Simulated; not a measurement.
A set of 12 reactions (redistribution), with CCSD(T)/CBS values in kJ/mol:

| reaction | ΔE |
| --- | --- |
| `C[O][In]([SH])[O]C` + `COB(O)OC` → `C[O][In]([OH])[SH]` + `COB(OC)OC` | -9.3 |
| `C[O][GeH]` + `CSC#[C][AlH2]` → `C[O][Ge][S]C` + `C#[C][AlH2]` | -130.5 |
| `CO[SiH](O)[GeH2][OH]` + `CS[SiH3]` → `CO[SiH](O)[SiH3]` + `C[S][GeH2][OH]` | 21.3 |
| `O[SiH2][SnH2][OH]` + `N[SiH2][SnH3]` → `[NH2][SnH2][OH]` + `O[SiH2][SiH2][SnH3]` | 46.9 |
| `CC(F)[TeH]` + `C=[C]([SiH3])[GeH3]` → `C=[C]([GeH3])[TeH]` + `CC(F)[SiH3]` | 9.1 |
| `[F][Al]([SH])[Br]` + `OC(F)[SiH3]` → `[SH][AlH][Br]` + `OC(F)(F)[SiH3]` | 202.5 |
| `C[CH2][AlH2]` + `C=N[SiH2]NC` → `C=[N][AlH][CH2]C` + `CN[SiH3]` | -31.5 |
| `F[SiH2][AlH2]` + `SC[O][SnH3]` → `[AlH2][SiH2]S` + `FC[O][SnH3]` | 69.6 |
| `O[Si]1([SnH3])CO1` + `O[Si](F)(F)F` → `F[Si](F)(F)[SnH3]` + `O[Si]1(O)CO1` | 12.3 |
| `[NH2][Nb](=[S])([Cl])[Cl]` + `[CH3][W]([OH])(=[S])=[S]` → `[OH][Nb](=[S])([Cl])[Cl]` + `[CH3][W]([NH2])(=[S])=[S]` | -19.6 |
| `OB(O)Br` + `F[SiH]1CN1` → `OB(F)Br` + `O[SiH]1CN1` | 21.4 |
| `[OH][Zr]([Cl])([Cl])[Cl]` + `BC#C` → `C#[C][Zr]([Cl])([Cl])[Cl]` + `BO` | 24.0 |

Calculated with an electronic-structure code (gas phase, PBE0-D4/def2-TZVP geometries, no zero-point term in ΔE). CCSD(T)/CBS is the MP2 limit (def2-TZVPP, def2-QZVPP) plus CCSD(T) − MP2 in def2-TZVPP, frozen cores. This one scheme is used for every species. Functionals use def2-TZVPP. B3LYP here is the variant with VWN-RPA as its local correlation; programs differ in this. Elements past krypton have def2 core potentials. For Br, Ge, In, Nb, Sn, Te, W, Zr outer-core shells are correlated without core-valence functions, which leaves a few kJ/mol of doubt a bond. Scalar relativity is left out up to krypton. One conformer a species, not always the lowest.

(1) Give the mean, mean absolute and largest difference (level minus CCSD(T)/CBS, kJ/mol) for: PBE-D4, PBE0-D4, ωB97X-V, B2PLYP, PBE, r2SCAN, PBE0, B3LYP, HF/def2-TZVPP, MP2/def2-TZVPP, SCS-MP2/def2-TZVPP, HF/def2-QZVPP, HF/CBS(def2), MP2/CBS(def2). (Estimate.)

The largest T1 diagnostic in the set is 0.023, for `[NH2][Nb](=[S])([Cl])[Cl]` (customary mark 0.02).

CCSD(T)/CBS is a level of theory with its own doubt, and the functionals carry their triple-zeta basis error, so these figures describe this set and don't rank the functionals.

## Answers

(1) The program gave:
```csv
level,mean,mean absolute,largest
PBE-D4,-2.1,5.7,-19.7
PBE0-D4,-1.5,4.7,-17.0
ωB97X-V,-1.2,4.8,-16.8
B2PLYP,0.0,3.0,8.9
PBE,-2.0,6.4,-19.8
r2SCAN,-1.0,4.8,-13.6
PBE0,-1.3,5.5,-17.0
B3LYP,0.1,5.3,13.6
HF/def2-TZVPP,0.1,5.9,14.7
MP2/def2-TZVPP,0.0,2.0,-7.4
SCS-MP2/def2-TZVPP,-0.2,1.9,-6.9
HF/def2-QZVPP,0.8,5.5,14.8
HF/CBS(def2),0.9,5.5,14.9
MP2/CBS(def2),1.8,2.5,9.8
```

Wall times of runs on species here (5 to 16 atoms): PBE-D4/def2-TZVPP single point (48 runs), 0.75 to 12 s each on 2 to 4 threads, plus one NVIDIA H100 GPU for 3 of the runs; wB97X-V/def2-TZVPP single point (48 runs), 2.3 to 25 s each on 2 to 4 threads, plus one NVIDIA H100 GPU for 3 of the runs; CCSD(T)/def2-QZVPP single point (2 runs), 37 s to 2.1 min each on 2 threads, plus one NVIDIA H100 GPU for one of the runs; PBE0-D4/def2-TZVP vibrational analysis (37 runs), 13 s to 4.1 min each on 2 to 4 threads, plus one NVIDIA H100 GPU for 2 of the runs. They ran on various AMD EPYC, Arm Neoverse and Intel Xeon processors (where recorded). Some hosts and some GPUs were shared with other jobs. The program was a development build.
